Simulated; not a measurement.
Input (r2SCAN/def2-TZVP):

Input:
```yaml
crystal:
  periodic: [false, false, false]
  atoms:
    - {symbol: C, position_ang: [-0.00000000, -0.00000000, -1.28727519]}
    - {symbol: C, position_ang: [0.00000000, 0.00000000, 0.00000000]}
    - {symbol: C, position_ang: [0.00000000, 0.00000000, 1.28727519]}
basis:
  gaussian:
    orbitals: def2-TZVP
hamiltonian:
  xc: {name: r2SCAN}
relax: {f_tol: 0.003, max_steps: 100}
```

End of the output:

```
relax step   1: F+E_penalty+E_count = -3102.31653912 eV  Δ(F+E_penalty+E_count) = +0.000e0 eV  max|allowed force component| = 3.550e-1 eV/Å  Δτ_max = 0.0000 Å  (27 SCF iters, accepted)
these checks for a lower state are left out or cut short: starts, cluster_reference, orbital_swaps, neighbouring_geometries, increment
integrals: 0.02 GiB planned
540 factors; their error is unknown
mean field: 0.19 GiB planned
mean field evaluation 16: about -3102.3245 eV, gradient 7.3e-1 eV
mean field -3102.31832558 eV, -114.0080956383 hartree, gradient 5.7e-6 eV, S^2 0.000000; 0 other end points of the search recorded, 0 dependent functions left out
the calculation of the forces begins
reference -3102.31833395 eV, -114.0080959459 hartree; 9, 9 occupied and 84, 84 virtual orbitals, 540 factors
relax step   2: F+E_penalty+E_count = -3102.31832558 eV  Δ(F+E_penalty+E_count) = -1.786e-3 eV  max|allowed force component| = 7.368e-2 eV/Å  Δτ_max = 0.0042 Å  (32 SCF iters, accepted)
these checks for a lower state are left out or cut short: starts, cluster_reference, orbital_swaps, neighbouring_geometries, increment
integrals: 0.02 GiB planned
540 factors; their error is unknown
mean field: 0.19 GiB planned
mean field -3102.31840742 eV, -114.0080986457 hartree, gradient 2.3e-5 eV, S^2 0.000000; 0 other end points of the search recorded, 0 dependent functions left out
the calculation of the forces begins
reference -3102.31841579 eV, -114.0080989533 hartree; 9, 9 occupied and 84, 84 virtual orbitals, 540 factors
relax step   3: F+E_penalty+E_count = -3102.31840742 eV  Δ(F+E_penalty+E_count) = -8.184e-5 eV  max|allowed force component| = 7.356e-4 eV/Å  Δτ_max = 0.0011 Å  (33 SCF iters, accepted)
integrals: 0.02 GiB planned
540 factors; their error is unknown
mean field: 0.19 GiB planned
mean field evaluation 32: about -3102.3250 eV, gradient 4.2e-1 eV
mean field -3102.31840742 eV, -114.0080986457 hartree, gradient 2.5e-5 eV, S^2 0.000000; 1 other end points of the search recorded, 0 dependent functions left out
the calculation of the forces begins
reference -3102.31841579 eV, -114.0080989533 hartree; 9, 9 occupied and 84, 84 virtual orbitals, 540 factors
Total energy: -3102.31841579 eV, -114.0080989533 hartree
Atom 0 at    -0.000000     0.000000    -1.292555 Å, force    -0.000000    -0.000000    -0.000736 eV/Å
Atom 1 at     0.000000    -0.000000    -0.000000 Å, force     0.000000     0.000000    -0.000000 eV/Å
Atom 2 at    -0.000000    -0.000000     1.292555 Å, force    -0.000000    -0.000000     0.000736 eV/Å
Dipole moment:    -0.000000    -0.000000     0.000000 e Å
```
